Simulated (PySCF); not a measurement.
This PySCF input asks for the NMR shieldings of C$_{3}$H$_{8}$AsBO; the geometry comes from GFN2-xTB.

```python
import basis_set_exchange as bse
import numpy as np
from pyscf import gto, dft
from pyscf.prop import nmr

atoms = """
C     3.735464    0.071011   -0.151481
C     2.349926    0.315209    0.177410
C     1.196232    0.527851    0.461009
B    -0.261122    0.784338    0.803923
O    -1.256032    0.077776    0.247415
As   -4.014975   -0.311790    0.011785
H     4.093076   -0.806137    0.387691
H     3.841977   -0.106597   -1.221676
H     4.344145    0.929878    0.129697
H    -0.572815    1.615198    1.570065
H    -0.978007   -0.596907   -0.375826
H    -5.353931   -0.787480   -0.495660
H    -3.627899   -0.007963   -1.399637
H    -3.496718   -1.704861   -0.166881
"""
names = dict.fromkeys(["C", "B", "O", "As", "H"], "pcSseg-1")
basis = {el: gto.basis.parse(bse.get_basis(n, elements=[el], fmt="nwchem")) for el, n in names.items()}
mol = gto.M(atom=atoms, basis=basis, charge=0, verbose=0)
mf = dft.RKS(mol, xc="PBE0")
mf.grids.level = 2
mf.grids.alignment = dft.numint.BLKSIZE   # the property module wants whole blocks of grid points
mf.conv_tol = 1e-9
mf.kernel()

calc = nmr.RKS(mf)   # GIAO
C = mf.mo_coeff
Co = C[:, mf.mo_occ > 0]
resp = mf.gen_response(singlet=True, hermi=2)
def vind(x):   # induced exchange potential for any number of trial vectors
    d = np.einsum("pi,xij,qj->xpq", C, 2 * x.reshape(-1, C.shape[1], Co.shape[1]), Co, optimize=True)
    return np.einsum("xpq,pi,qj->xij", resp(d - d.transpose(0, 2, 1)), C, Co, optimize=True).ravel()
mo1, _ = nmr.rhf.solve_mo1(calc, with_cphf=vind)
sigma = calc.kernel(mo1)
for i, s in enumerate(sigma):   # ppm
    w = np.linalg.eigvalsh((s + s.T) / 2)
    print("%2d %-2s iso %8.1f  s11 %8.1f  s22 %8.1f  s33 %8.1f" % (i, mol.atom_pure_symbol(i), w.mean(), *w))
```

Question: What does it print?

Answer: 
```
 0 C  iso    180.9  s11    172.7  s22    173.9  s33    196.2
 1 C  iso     72.4  s11    -16.3  s22      2.1  s33    231.5
 2 C  iso     95.0  s11      1.9  s22      9.2  s33    274.1
 3 B  iso     66.6  s11     39.0  s22     51.3  s33    109.6
 4 O  iso    128.1  s11    -49.4  s22    156.3  s33    277.6
 5 As iso   1968.1  s11   1873.8  s22   2000.6  s33   2029.9
 6 H  iso     29.6  s11     24.9  s22     27.8  s33     36.1
 7 H  iso     29.7  s11     24.7  s22     28.1  s33     36.2
 8 H  iso     29.5  s11     24.5  s22     27.8  s33     36.3
 9 H  iso     27.1  s11     24.6  s22     27.4  s33     29.2
10 H  iso     26.1  s11     20.9  s22     27.8  s33     29.5
11 H  iso     29.7  s11     22.5  s22     23.3  s33     43.4
12 H  iso     29.8  s11     22.4  s22     25.7  s33     41.2
13 H  iso     29.9  s11     22.5  s22     25.8  s33     41.3
```

These numbers come from an equivalent density-fitted implementation of the same equations, which agrees with the script to about 0.01 ppm for H and up to a few tenths of a ppm for heavy atoms, so last digits may differ.

Relativistic effects, spin–orbit coupling among them, are left out; they matter for As and for the light atoms bonded to it.

Size and cost of the density-fitted run: 166 basis functions, 49 s wall time on 1 thread of an Arm Neoverse N1, shared host; peak memory 0.82 GiB.
